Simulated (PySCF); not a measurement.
Compound: C6H11P3.
Cartesian coordinates in Å at the PBE0-D3(BJ)/def2-SVP level; atoms count from 1:
```
atom  x, y, z in Å
P1     2.5344    1.5716   -0.1548
C2     2.3109   -0.0251    0.7898
P3     2.6014   -1.5371   -0.2342
P4     0.8174   -2.2089   -0.9586
C5    -0.4688   -1.0917   -0.3261
C6    -0.9954   -1.0594    0.9119
C7    -2.1554   -0.1076    1.0030
C8    -2.0061    0.7324   -0.2742
C9    -1.2314   -0.1634   -1.2520
H10    1.6782    1.2489   -1.2522
H11    3.7161    1.2033   -0.8733
H12    1.3071   -0.0011    1.2404
H13    3.0530   -0.0171    1.6053
H14   -0.6708   -1.6932    1.7421
H15   -3.1063   -0.6741    1.0163
H16   -2.1473    0.5006    1.9221
H17   -1.3978    1.6234   -0.0486
H18   -2.9655    1.0858   -0.6792
H19   -0.5755    0.4046   -1.9308
H20   -1.9056   -0.7580   -1.8961
```

The closed-shell ground state was solved at several levels (PySCF, density fitting, gas phase, non-relativistic).

```tsv
level	basis functions	total energy (Eh)	HOMO (eV)	LUMO (eV)	gap (eV)	dipole (D)
PBE0/pcSseg-1	229	-1258.5298	-6.71	-2.50	4.21	2.39
CAM-B3LYP/def2-SVPD	280	-1258.6730	-7.78	-1.34	6.44	2.24
```

(1) What might KT2/pcSseg-1 (229 basis functions) give for the same quantities?

(2) Over all these levels, which gives the widest orbital gap and which the narrowest?

(3) How far do the dipole and the HOMO energy spread over the levels?

Answers

(1) Total energy -1271.9229 Eh, HOMO -5.75 eV, LUMO -3.22 eV, gap 2.53 eV, dipole 2.30 D.

(2) CAM-B3LYP/def2-SVPD (range-separated hybrid) has the widest, 6.44 eV, and KT2/pcSseg-1 (GGA) the narrowest, 2.53 eV. Functional and basis both differ between the two, so the spread mixes both effects.

(3) The dipole runs from 2.24 to 2.39 D (mean 2.31 D) and the HOMO from -7.78 to -5.75 eV.

One conformer stands for the species.

Wall time of the runs with 20 atoms in the input: PBE0/pcSseg-1 NMR shielding, 82 s; KT2/pcSseg-1 NMR shielding, 1.8 min; TDDFT CAM-B3LYP/def2-SVPD, 18 min. They ran on one thread (processor not recorded). The times give a sense of scale, and aren't a controlled comparison.
